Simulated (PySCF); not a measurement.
**Telling isomers of C7H12NPSi apart by NMR**

A single conformation, no relativistic terms, one averaged value for each set of equivalent atoms, no solvent. GFN2-xTB geometry; GIAO PBE0/pcSseg-1 shieldings; PySCF.

Shifts are taken against calculated references (same method and geometry level): ¹H (σref 31.72), ¹³C (σref 186.93) against TMS. Splittings of carbon signals by F and P are missing where no couplings were computed. Where no couplings were computed, multiplicities follow the n + 1 count of equivalent neighbours, and m marks all less simple cases (inequivalent or close neighbours, rings, F or P nearby). Shifts are as computed. Against solution values, carbons near 30 ppm lie about +3 ppm off and those near 130 ppm about +5 ppm. Of 1211 compounds with measured shifts, 218 miss one by over three times the rms of a fit or turn the order of signals round; such compounds aren't used in these exercises.

(1) Tabulate the signals of `CC(C)c1cnc([SiH3])cp1`, `CN([SiH2]P)c1ccccc1`, `C[Si](C)(C)c1ccpcn1`, `C[Si](C)(C)c1cncpc1`, `C[Si](C)(C)c1cpccn1` and their relative energies.

(2) What is the quickest way to tell CC(C)c1cnc([SiH3])cp1 from C[Si](C)(C)c1ccpcn1?

(3) What is the quickest way to tell C[Si](C)(C)c1cncpc1 from C[Si](C)(C)c1cpccn1?

(4) What is the quickest way to tell C[Si](C)(C)c1ccpcn1 from C[Si](C)(C)c1cpccn1?

Results:

(1) 
```json
{"SMILES": "CC(C)c1cnc([SiH3])cp1", "carbon types": "2×C 3×CH 2×CH3", "δC": "185.9, 167.1, 163.4, 153.8, 41.9, 32.4", "δH": "9.32 (m, 1H), 9.25 (m, 1H), 4.66 (s, 3H), 2.84 (m, 1H), 1.55 (d, 6H)", "E rel. (kcal/mol)": "26.7"}
{"SMILES": "CN([SiH2]P)c1ccccc1", "carbon types": "1×C 5×CH 1×CH3", "δC": "155.1, 134.5, 124.7, 123.6, 38.9", "δH": "7.52 (m, 2H), 7.13 (t, 1H), 6.66 (d, 2H), 5.47 (m, 2H), 3.09 (s, 3H), 1.21 (m, 2H)", "E rel. (kcal/mol)": "6.9"}
{"SMILES": "C[Si](C)(C)c1ccpcn1", "carbon types": "1×C 3×CH 3×CH3", "δC": "189.5, 173.2, 172.0, 132.6, -1.4", "δH": "10.86 (m, 1H), 9.57 (m, 1H), 7.90 (m, 1H), 0.33 (s, 9H)", "E rel. (kcal/mol)": "1.2"}
{"SMILES": "C[Si](C)(C)c1cncpc1", "carbon types": "1×C 3×CH 3×CH3", "δC": "192.1, 180.1, 155.7, 140.9, -0.8", "δH": "10.76 (m, 1H), 9.73 (m, 1H), 9.26 (m, 1H), 0.32 (s, 9H)", "E rel. (kcal/mol)": "0.7"}
{"SMILES": "C[Si](C)(C)c1cpccn1", "carbon types": "1×C 3×CH 3×CH3", "δC": "177.0, 162.4, 155.1, 154.4, -0.8", "δH": "9.38 (m, 1H), 9.17 (m, 1H), 8.77 (m, 1H), 0.33 (s, 9H)", "E rel. (kcal/mol)": "0.0"}
```

Energies are electronic energies at PBE0/pcSseg-1 on these geometries, without zero-point or thermal terms, each for the one conformer computed, which needn't be the lowest.

(2) Count the carbon signals: 6 against 5. The first has an sp3 CH on an aromatic ring at 41.9 ppm, the second a methyl carbon bonded to Si (CH3) at -1.4 ppm. Their most deshielded carbons lie at 185.9 and 189.5 ppm. In the proton spectra the most deshielded non-exchanging signals are 9.32 (m, 1H) and 10.86 (m, 1H).

(3) Both give the same number of carbon signals, with the same numbers of each carbon type, so the positions decide. The first has a substituted aromatic carbon (C) at 140.9 ppm, the second a substituted aromatic carbon next to a ring nitrogen (C) at 177.0 ppm. Their most deshielded carbons lie at 192.1 and 177.0 ppm. In the proton spectra the most deshielded non-exchanging signals are 10.76 (m, 1H) and 9.38 (m, 1H).

(4) Both give the same number of carbon signals, with the same numbers of each carbon type, so the positions decide. The first has an aromatic CH next to a ring nitrogen at 189.5 ppm, the second an aromatic CH next to a ring nitrogen at 154.4 ppm. Their most deshielded carbons lie at 189.5 and 177.0 ppm. In the proton spectra the most deshielded non-exchanging signals are 10.86 (m, 1H) and 9.38 (m, 1H).

Cost: 5 timed runs behind this (PBE0/pcSseg-1 NMR shielding; inputs of 22 atoms) needed 46 s to 2 min of wall time each (median 63 s), on one thread of various AMD EPYC, Arm Neoverse and Intel Xeon processors (where recorded). Some hosts were shared with other jobs.
